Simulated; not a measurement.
Results of a calculation; reference values are marked as such.
Question: These are the eigenvalues of the occupied orbitals of an atom or ion with whole-number occupations (eV). Code: a radial shooting solver on a logarithmic mesh with Libxc functionals. Model: scalar-relativistic Kohn-Sham, PBEsol, spin-polarised, spherical densities, finite nucleus; Fermi nuclear charge, rms radius of each element as measured or else 0.836 A^(1/3) + 0.57 fm.

1s up: -217236.2
1s down: -217236.1
2s up: -45287.55
2s down: -45287.53
2p up: -32846.27
2p down: -32846.25
3s up: -12301.96
3s down: -12301.94
3p up: -9004.637
3p down: -9004.618
3d up: -7189.772
3d down: -7189.756
4s up: -3624.949
4s down: -3624.925
4p up: -2560.417
4p down: -2560.392
4d up: -1871.727
4d down: -1871.701
4f up: -1256.828
4f down: -1256.804
5s up: -1013.005
5s down: -1012.960
5p up: -654.0259
5p down: -653.9833
5d up: -398.5001
5d down: -398.4475
6s up: -234.1762
6s down: -234.0644
5f up: -168.1478
5f down: -168.0783
6p up: -131.0468
6p down: -130.9328
6d up: -58.9600
6d down: -58.5816
7s up: -51.7575
7s down: -50.6161
7p up: -30.6994

Which element is it, and in what charge state? The configuration may be excited. Open shells, if any, are filled with parallel spins first.

Answer: Z = 117, tennessine, charge +3: Ts3+ in [Rn] 5f14 6d10 7s2 7p2. The list shows which subshells hold electrons but not how many an open one holds; the 1s level, -7983.3 hartree, gives Z - s = 126.4 by -(Z - s)^2/2, which with screening and relativity narrows Z to a few neighbours, and the depths of the outer levels then fix element, charge and occupations together.

The run behind this needed 0.51 s (wall time) on one thread (processor not recorded).
